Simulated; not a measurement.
Rf II, configuration [Rn] 5f14 6d1 7s2.

Calculated with a radial shooting solver on a logarithmic mesh with Libxc functionals: non-relativistic Kohn-Sham, PBE, spin-polarised, spherical densities, point nucleus; open shells are filled with parallel spins first (spin-orbit coupling, left out, can overturn this in heavy ions); relativity is left out, which matters for an element this heavy.

Energy parts (hartree):
total: -34341.3733
kinetic: 34335.2866
electron-nucleus: -81460.8400
Hartree: 13317.0891
exchange-correlation: -532.9090

Orbitals (lengths in bohr, moments of r in powers of bohr; r(max) is where P^2 peaks):
\begin{tabular}{lrrrrrr}
orbital & occ. & eigenvalue (hartree) & <1/r> & <r^2> & <r^4> & r(max) \\ \hline
1s down & 1 & -4762.487 & 103.4 & 0.0002819 & 1.998e-07 & 0.009651 \\
1s up & 1 & -4762.487 & 103.4 & 0.0002819 & 1.998e-07 & 0.009651 \\
2s up & 1 & -846.9089 & 24.66 & 0.004288 & 0.00003064 & 0.05204 \\
2s down & 1 & -846.9080 & 24.66 & 0.004288 & 0.00003064 & 0.05204 \\
2p up & 3 & -822.8042 & 24.71 & 0.003138 & 0.00001886 & 0.04021 \\
2p down & 3 & -822.8035 & 24.71 & 0.003138 & 0.00001886 & 0.04021 \\
3s up & 1 & -222.2367 & 9.818 & 0.02536 & 0.0009484 & 0.1396 \\
3s down & 1 & -222.2365 & 9.818 & 0.02536 & 0.0009484 & 0.1396 \\
3p up & 3 & -210.1144 & 9.790 & 0.02299 & 0.0008122 & 0.1304 \\
3p down & 3 & -210.1142 & 9.790 & 0.02299 & 0.0008122 & 0.1304 \\
3d up & 5 & -187.4584 & 9.757 & 0.01719 & 0.0005048 & 0.1011 \\
3d down & 5 & -187.4580 & 9.757 & 0.01719 & 0.0005048 & 0.1011 \\
4s up & 1 & -59.82702 & 4.558 & 0.1091 & 0.01674 & 0.2996 \\
4s down & 1 & -59.82658 & 4.558 & 0.1091 & 0.01674 & 0.2996 \\
4p up & 3 & -53.98314 & 4.489 & 0.1081 & 0.01677 & 0.2953 \\
4p down & 3 & -53.98266 & 4.489 & 0.1081 & 0.01677 & 0.2953 \\
4d up & 5 & -43.02071 & 4.357 & 0.1041 & 0.01633 & 0.2813 \\
4d down & 5 & -43.02010 & 4.357 & 0.1041 & 0.01633 & 0.2813 \\
4f up & 7 & -27.63585 & 4.162 & 0.09130 & 0.01410 & 0.2331 \\
4f down & 7 & -27.63530 & 4.162 & 0.09130 & 0.01410 & 0.2331 \\
5s up & 1 & -13.55901 & 2.195 & 0.4333 & 0.2612 & 0.5966 \\
5s down & 1 & -13.55798 & 2.194 & 0.4333 & 0.2612 & 0.5967 \\
5p up & 3 & -11.11688 & 2.107 & 0.4628 & 0.3032 & 0.6090 \\
5p down & 3 & -11.11589 & 2.107 & 0.4628 & 0.3031 & 0.6090 \\
5d up & 5 & -6.74279 & 1.915 & 0.5446 & 0.4410 & 0.6374 \\
5d down & 5 & -6.74170 & 1.915 & 0.5444 & 0.4406 & 0.6374 \\
6s up & 1 & -2.12939 & 0.9204 & 2.185 & 6.878 & 1.271 \\
6s down & 1 & -2.11378 & 0.9232 & 2.174 & 6.813 & 1.268 \\
6p up & 3 & -1.43683 & 0.8195 & 2.733 & 11.17 & 1.380 \\
5f up & 7 & -1.43004 & 1.484 & 0.9230 & 1.589 & 0.7159 \\
5f down & 7 & -1.42644 & 1.486 & 0.9181 & 1.566 & 0.7158 \\
6p down & 3 & -1.41788 & 0.8223 & 2.720 & 11.08 & 1.377 \\
6d up & 1 & -0.45896 & 0.5648 & 5.878 & 60.00 & 1.793 \\
6d down & 0 & -0.43692 & 0.5622 & 5.998 & 63.41 & 1.789 \\
7s up & 1 & -0.37798 & 0.3437 & 14.48 & 305.9 & 3.217 \\
7s down & 1 & -0.36644 & 0.3384 & 14.86 & 323.2 & 3.253 \\
7p up & 0 & -0.24994 & 0.2845 & 21.04 & 656.2 & 3.820 \\
7p down & 0 & -0.24264 & 0.2794 & 21.70 & 699.5 & 3.865 \\
\end{tabular}

The highest occupied level is 7s down at -9.971 eV. The configuration is held as typed, so some empty levels lie below it. For comparison, the ionisation energy in NIST's Atomic Spectra Database is 14.35 eV (theoretical). In exact Kohn-Sham theory the highest level is minus the ionisation energy, but local and semilocal functionals leave it too shallow, through self-interaction and a potential that decays too fast; potentials with the right tail come closer. The spin density at the nucleus is -0.252 e/bohr^3 (1s -0.003, 2s -0.019, 3s -0.024, 4s 0.003, 5s 0.072, 6s -1.106, 7s 0.824). The density falls to 0.001 e/bohr^3 at r = 4.94 bohr. The electron density at the nucleus is 8.153e+05 e/bohr^3. Spin moment in Bohr magnetons: 1. Summed over all electrons, <r^2> = 81.49 bohr^2, which gives a Langevin (diamagnetic) susceptibility term of -64.5 x 10^-6 cm^3/mol. Virial ratio -V/T = 2.00018.

Time and hardware: the calculation behind this took 0.29 s of wall time on one thread (processor not recorded).
